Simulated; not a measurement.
Calculated with an electronic-structure code (gas phase, PBE0-D4/def2-TZVP geometries, no zero-point term in ΔE). CCSD(T)/CBS is the MP2 limit (def2-TZVPP, def2-QZVPP) plus CCSD(T) − MP2 in def2-TZVPP, frozen cores. Functionals use def2-TZVPP. B3LYP here is the variant with VWN-RPA as its local correlation; programs differ in this. Elements past krypton have def2 core potentials. For Sb outer-core shells are correlated without core-valence functions, which leaves a few kJ/mol of doubt a bond. Each species was taken in one conformer, which may not be the lowest.

Reaction (cleavage of the Al–Si bond): `[CH3][AlH][SiH2][SbH2]` + `O[SiH2][SiH3]` → `[CH3][AlH][O][SiH2][SiH3]` + `[SiH3][SbH2]`

```json
{"level": "B3LYP-D4", "ΔE (kJ/mol)": "-149.8"}
{"level": "B2PLYP", "ΔE (kJ/mol)": "-153.3"}
{"level": "PBE0", "ΔE (kJ/mol)": "-123.4"}
{"level": "CCSD/def2-TZVPP", "ΔE (kJ/mol)": "-151.2"}
{"level": "CCSD(T)/def2-TZVPP", "ΔE (kJ/mol)": "-143.4"}
{"level": "MP2/def2-QZVPP", "ΔE (kJ/mol)": "-146.0"}
{"level": "MP2/CBS(def2)", "ΔE (kJ/mol)": "-143.7"}
{"level": "CCSD/CBS(def2)", "ΔE (kJ/mol)": "-147.5"}
```

Q: What does CCSD(T)/CBS give? (An estimate is asked.)

A: Computed: -139.8 kJ/mol. The listed levels differ from it by -10.0, -13.5, 16.4, -11.4, -3.6, -6.2, -3.9, -7.7 kJ/mol.

Largest T1 diagnostic among the species: 0.014.

The D4 term adds +3.3 kJ/mol with B3LYP and +1.4 kJ/mol with PBE0; it sums over pairs of atoms, weighted by their polarisabilities, and B3LYP, whose exchange is more repulsive, gets the larger term. From PBE to PBE0 (25 % exact exchange), in def2-TZVPP and without D4, ΔE moves by −9.1 kJ/mol.

CCSD(T)/CBS has its own doubt, a few kJ/mol and more with outer-core shells, so smaller differences from it don't rank the levels.

Wall-clock times of runs on species here (7 to 14 atoms): PBE0-D4/def2-TZVPP single point (4 runs), 2.4 to 6 s each on 2 to 4 threads; CCSD(T)/def2-QZVPP single point, 6.5 s on one NVIDIA H100 GPU, with 2 threads; MP2/def2-QZVPP single point (3 runs), 11 to 41 s each on 2 to 4 threads; CCSD(T)/def2-TZVPP single point (4 runs), 2.4 s to 18 min each on 2 to 4 threads, plus one NVIDIA H100 GPU for one of the runs. They ran on AMD EPYC 7R13 or Arm Neoverse V1 (where recorded). Some hosts and some GPUs were shared with other jobs. The program was a development build.
